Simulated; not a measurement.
Reactions of `BOB[SiH2][AlH2]`.

Isolated molecules relaxed with PBE0-D4/def2-TZVP; ΔE leaves out vibrations. CCSD(T)/CBS adds triple-zeta CCSD(T) − MP2 to the extrapolated MP2 energy (def2 sets, frozen cores). This one scheme is used for every species. DFT in def2-TZVPP. For Ge outer-core shells are correlated without core-valence functions, which leaves a few kJ/mol of doubt a bond. Scalar relativity is left out up to krypton. Each species was taken in one conformer, which may not be the lowest. Close contacts that the SMILES don't draw, and that count in the energies: H···Al 1.92 Å in `B[S][Al]([F])[F]`.

```json
{"reaction": "`BOB[SiH2][AlH2]` + acetylene → `C#C[SiH2][AlH2]` + `BOB`", "CCSD(T)/CBS(def2) (eV)": "-0.46"}
{"reaction": "`BOB[SiH2][AlH2]` + `[F][Al]([F])[SH]` → `B[S][Al]([F])[F]` + `OB[SiH2][AlH2]`", "CCSD(T)/CBS(def2) (eV)": "?"}
{"reaction": "`BOB[SiH2][AlH2]` + `[F][GeH2][CH2][SiH3]` → `[AlH2][SiH2]BC[SiH3]` + `B[O][GeH2][F]`", "CCSD(T)/CBS(def2) (eV)": "0.47"}
{"reaction": "`BOB[SiH2][AlH2]` + `CB[SiH3]` → `CB[SiH2][AlH2]` + `BOB[SiH3]`", "CCSD(T)/CBS(def2) (eV)": "?"}
{"reaction": "`BOB[SiH2][AlH2]` + `[SiH3]S` → `BOB[SiH3]` + `[AlH2][SiH2]S`", "CCSD(T)/CBS(def2) (eV)": "0.14"}
{"reaction": "`BOB[SiH2][AlH2]` + `C=N` → `C=[N][AlH2]` + `BOB[SiH3]`", "CCSD(T)/CBS(def2) (eV)": "-0.65"}
```

Q: Fill in the missing values. (Best estimate.)

A: the program gave: `BOB[SiH2][AlH2]` + `[F][Al]([F])[SH]` → `B[S][Al]([F])[F]` + `OB[SiH2][AlH2]`: +0.16 eV; `BOB[SiH2][AlH2]` + `CB[SiH3]` → `CB[SiH2][AlH2]` + `BOB[SiH3]`: 0.00 eV.

Largest T1 diagnostic: 0.017, for `BOB[SiH2][AlH2]`.

Wall-clock times of runs on species here (4 to 15 atoms): PBE0-D4/def2-TZVPP single point (17 runs), 0.4 to 6.5 s each; PBE0-D4/def2-TZVP relaxation (17 runs), 2.4 s to 2.9 min each; CCSD(T)/def2-TZVPP single point (17 runs), 1.1 s to 17 min each; PBE0-D4/def2-TZVP vibrational analysis (15 runs), 6 s to 4.4 min each. They ran on 2 to 4 threads of various AMD EPYC, Arm Neoverse and Intel Xeon processors (where recorded). Some hosts were shared with other jobs. The program was a development build.
